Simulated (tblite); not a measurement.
C₂H₈BN.
InChI=1S/C2H8BN/c1-4(2)3/h3H2,1-2H3

Computed values, GFN2-xTB/tblite, gas phase, harmonic and unscaled. Errors from tens to a few hundred cm⁻¹ against measured bands are possible. Modes of hydrogen on boron can be 10 to 20 % off.

Harmonic wavenumbers (cm⁻¹): 174.8, 188.2, 356.5, 415.1, 424.1, 497.0, 851.8, 868.2, 897.7, 1050.8, 1091.6, 1103.5, 1139.6, 1207.6, 1222.9, 1411.3, 1417.9, 1469.6, 1475.5, 1485.4, 1488.8, 1527.7, 2608.4, 2632.4, 2920.3, 2921.5, 2942.9, 2950.5, 3052.0, 3052.4.

A = 9323, B = 9114, C = 4891 MHz; mass 57.075 u (most abundant isotopes); point group C2v, symmetry number 2.

Problem. What is the zero-point energy?

Solution. Half the sum of the wavenumbers: 22423 cm⁻¹ = 64.11 kcal/mol.

Problem. Give the ideal-gas entropy at 400 K and 1 bar in the rigid-rotor, harmonic-oscillator model (classical rotation).

Solution. Translation 39.53, rotation 23.66, vibration 13.76: S = 77.0 cal/(mol K).

Problem. And Cp and H(400 K) − H(0)?

Solution. Cp = 26.67 cal/(mol K), of which vibrations give 18.72 (their classical limit is 30 R = 59.6); H(400 K) − H(0) = 6.50 kcal/mol without the zero-point energy, 3.32 from vibrations.

Problem. Which modes carry the vibrational entropy at 400 K?

Solution. 174.8 cm⁻¹: 2.94; 188.2 cm⁻¹: 2.80; 356.5 cm⁻¹: 1.62; 415.1 cm⁻¹: 1.37; 424.1 cm⁻¹: 1.33; 497.0 cm⁻¹: 1.08 cal/(mol K); the other 24 give 2.62 together.

Problem. How do the functions run with temperature in this model?

Solution. 
```csv
T (K),S (cal/(mol K)),Cp (cal/(mol K)),H − H(0) (kcal/mol),G − H(0) (kcal/mol),ln q(vib)
150,58.4,13.6,1.51,-7.26,0.47
250,66.5,18.5,3.11,-13.51,1.28
298.15,70.0,21.1,4.06,-16.80,1.73
600,89.7,36.2,12.83,-40.97,4.94
900,106.4,46.2,25.29,-70.44,8.34
```

q(vib) and H(0) count from the zero-point level.

Hindered rotation and anharmonicity are outside this model.

The GFN2-xTB harmonic vibrations run behind this (12 atoms in its input) took 0.21 s of wall time on one thread of Intel Xeon at 2.7 GHz, with a peak memory of 0.18 GiB. The host was shared, so the time is rough.
